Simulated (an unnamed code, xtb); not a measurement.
**Relative energy of two isomers of C3H4ClNOSi**

Structure a is `[SiH3]c1ncc(Cl)o1`, a singlet and structure b is `[SiH3]c1ocnc1Cl`, a singlet. Both are isolated molecules in the gas phase, relaxed with B3LYP-D3(BJ)/def2-SVP.

Runs give these differences E(b) − E(a): GFN2-xTB −0.112 eV; HF/STO-3G −0.028 eV (at GFN2-xTB geometries); r2SCAN-D4/def2-SVP −0.138 eV (at GFN2-xTB geometries).

Q: Estimate E(b) − E(a) at the level CCSD(T)/def2-SVP + ΔMP2/def2-TZVPP.

A: Calculated at CCSD(T)/def2-SVP + ΔMP2/def2-TZVPP: E(b) − E(a) = −0.114 eV, so structure b lies lower.

Level by level:

| level | geometry | E(b) − E(a) (eV) | departure from the last row (eV) | job, with rough time for the two |
| --- | --- | --- | --- | --- |
| GFN2-xTB | GFN2-xTB | −0.112 | +0.002 | optimisation |
| HF/STO-3G | GFN2-xTB | −0.028 | +0.086 | single point, 0.54 s |
| r2SCAN-D4/def2-SVP | GFN2-xTB | −0.138 | −0.024 | single point, 6.6 s |
| B3LYP-D3(BJ)/def2-SVP | B3LYP-D3(BJ)/def2-SVP | −0.142 | −0.028 | optimisation, 2.6 min |
| HF/def2-SVP | B3LYP-D3(BJ)/def2-SVP | −0.151 | −0.036 | part of the CCSD(T) run |
| MP2/def2-SVP | B3LYP-D3(BJ)/def2-SVP | −0.140 | −0.026 | part of the CCSD(T) run |
| CCSD(T)/def2-SVP | B3LYP-D3(BJ)/def2-SVP | −0.141 | −0.027 | single point |
| CCSD(T)/def2-SVP + ΔMP2/def2-TZVPP | B3LYP-D3(BJ)/def2-SVP | −0.114 |  | single point, 91 s |

As drawn, both hold the same kinds of bond in the same numbers.

None of the levels shown reverses the order. The largest departure from CCSD(T)/def2-SVP + ΔMP2/def2-TZVPP is that of HF/STO-3G, 0.086 eV. A small imaginary or near-zero mode remains, so no thermal terms are given. The last row adds to CCSD(T) the change of the MP2 difference between the two basis sets, here +0.027 eV.

The correlated steps freeze 15 core orbitals. Programs: unnamed code, xtb 6.7.1; the last row on 2 threads of Arm Neoverse V2 on a shared host.
